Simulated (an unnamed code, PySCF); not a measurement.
C₃H₇ClTe (SMILES CC(C)[Te]Cl), singlet, geometry from GFN2-xTB (all electrons, no relativity). Base run: CASSCF(4,4)/STO-3G in PySCF.

The PySCF input:
```python
from pyscf import gto, scf, mcscf
import numpy

mol = gto.M(
    atom='''
Te    0.54866810   -0.28709761    0.42482392
Cl    0.96344668    1.91258180   -0.24649069
C    -1.50613606   -0.29199105   -0.32751909
C    -2.17299675   -1.57001686    0.13970885
C    -1.52929955   -0.15635023   -1.83534199
H    -1.99547905    0.56950910    0.12718587
H    -3.21109294   -1.58930664   -0.19061983
H    -1.67032516   -2.44153479   -0.27594179
H    -2.15905618   -1.64759043    1.22502742
H    -1.01742568    0.75056934   -2.14968419
H    -2.55872910   -0.10593152   -2.19029257
H    -1.04663277   -1.01038091   -2.30726347
''',
    basis='sto-3g',
    verbose=3,
)

mf = scf.RHF(mol)
mf.kernel()
mc = mcscf.CASSCF(mf, 4, 4)
mc.fix_spin_(ss=0.0)
mc.kernel()
occ = numpy.linalg.eigvalsh(mc.fcisolver.make_rdm1(mc.ci, mc.ncas, mc.nelecas))[::-1]
ss = mc.fcisolver.spin_square(mc.ci, mc.ncas, mc.nelecas)[0]
print('natural occupations', occ.round(4), ' <S^2>', round(ss, 4))
```

Programs used: unnamed code, PySCF; a row that names a program was run with it.

The base run was repeated with changes; each row names its change, and settings that it needs were set with it.

```json
[
 {"change": "base", "ΔE vs base (mEh)": "0.000", "natural occupations": "1.96 1.96 0.04 0.04", "<S^2> of the state": "0.00"},
 {"change": "code = unnamed", "ΔE vs base (mEh)": "0.025", "natural occupations": "-", "<S^2> of the state": "-"},
 {"change": "active space = 6 electrons, 5 orbitals", "ΔE vs base (mEh)": "-3.329", "natural occupations": "1.99 1.96 1.96 0.05 0.04", "<S^2> of the state": "0.00"},
 {"change": "solver = newton", "ΔE vs base (mEh)": "10.175", "natural occupations": "1.99 1.96 0.04 0.01", "<S^2> of the state": "0.00"},
 {"change": "code = unnamed; correction = SC-NEVPT2, all electrons", "ΔE vs base (mEh)": "-158.1", "natural occupations": "-", "<S^2> of the state": "-"},
 {"change": "active space = 2 electrons, 4 orbitals", "ΔE vs base (mEh)": "18.393", "natural occupations": "1.96 0.04 0.00 0.00", "<S^2> of the state": "0.00"},
 {"change": "fix_spin_ = off", "ΔE vs base (mEh)": "0.000", "natural occupations": "1.96 1.96 0.04 0.04", "<S^2> of the state": "0.00"},
 {"change": "active space = 6 electrons, 8 orbitals", "ΔE vs base (mEh)": "-19.522", "natural occupations": "1.98 1.96 1.96 0.04 0.04 0.02 0.00 0.00", "<S^2> of the state": "0.00"},
 {"change": "state_average = 2 states", "ΔE vs base (mEh)": "13.374", "natural occupations": "-", "<S^2> of the state": "-"},
 {"change": "active space = 10 electrons, 8 orbitals", "ΔE vs base (mEh)": "-24.704", "natural occupations": "2.00 2.00 1.98 1.96 1.96 0.05 0.04 0.02", "<S^2> of the state": "0.00"},
 {"change": "active space = 10 electrons, 9 orbitals", "ΔE vs base (mEh)": "-44.245", "natural occupations": "1.99 1.98 1.98 1.96 1.96 0.05 0.04 0.02 0.02", "<S^2> of the state": "0.00"}
]
```

Active orbitals are taken around the Fermi level unless the row says otherwise; CASSCF can end in different local minima, and two programs can end on different orbitals. State-averaged rows give the lowest state.
